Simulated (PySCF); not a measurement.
# `c1(F)ccc([SH]=O)s1`, C$_{4}$H$_{3}$FOS$_{2}$

Cartesian coordinates in Å; atom numbers follow the order of the lines, from 1:
```xyz
11

O     2.8529    0.4194    1.0419
S     2.3858   -0.6912    0.2260
C     0.6180   -0.3814   -0.0370
C    -0.1107    0.5944    0.5635
C    -1.4833    0.5455    0.2284
C    -1.7482   -0.4890   -0.6066
F    -2.9326   -0.8200   -1.1130
S    -0.3543   -1.4343   -1.0146
H     2.6713   -0.3018   -1.1128
H     0.3320    1.3258    1.2145
H    -2.2254    1.2352    0.5837
```

Method used: GIAO CAM-B3LYP/pcSseg-1 magnetisability, rotational g tensor and spin-rotation constants, non-relativistic, gas phase (PySCF 2.14.0). Geometry: GFN2-xTB.

(1) Give the nuclear spin-rotation constants along the inertial axes (H = +C I·J) beside the isotropic shieldings.

(2) How do the rotational constants and the g tensor change when H9, H10, H11 are replaced by deuterium?

## Answers

(1) Rotational constants 4.4026, 0.8365, 0.7064 GHz. A star marks the isotopologue with that one atom substituted, in its own axes.
```
atom  isotope  Caa (kHz)  Cbb (kHz)  Ccc (kHz)  mean (kHz)  σ (ppm)
  F7      19F      5.236      1.149      0.273       2.219    299.5
  H9       1H     -0.305     -0.051      0.055      -0.101     20.9
 H10       1H     -0.096      0.028     -0.079      -0.049     24.3
 H11       1H     -0.210      0.037     -0.079      -0.084     25.0
  O1     17O*     -0.238     -0.103      0.011      -0.110    330.9
  S2     33S*      2.008      0.260      0.317       0.861    178.0
  C3     13C*      2.085      0.267      0.155       0.836     40.4
  C4     13C*      1.966      0.329      0.080       0.792     52.2
  C5     13C*      1.724      0.281      0.101       0.702     70.1
  C6     13C*      2.402      0.306      0.207       0.972     -3.7
  S8     33S*      1.438      0.345      0.206       0.663    312.6
```
For the geometry as given, no vibrational averaging.

(2) Constants 3.9622, 0.8222, 0.6872 GHz; g -0.0742, -0.0206, -0.0041, against -0.0820, -0.0210, -0.0043 before.

Time and hardware: the PySCF run behind this (11 atoms in its input) took 58 s of wall time on one thread of Arm Neoverse N1, with a peak memory of 0.78 GiB. The host was shared with other jobs.
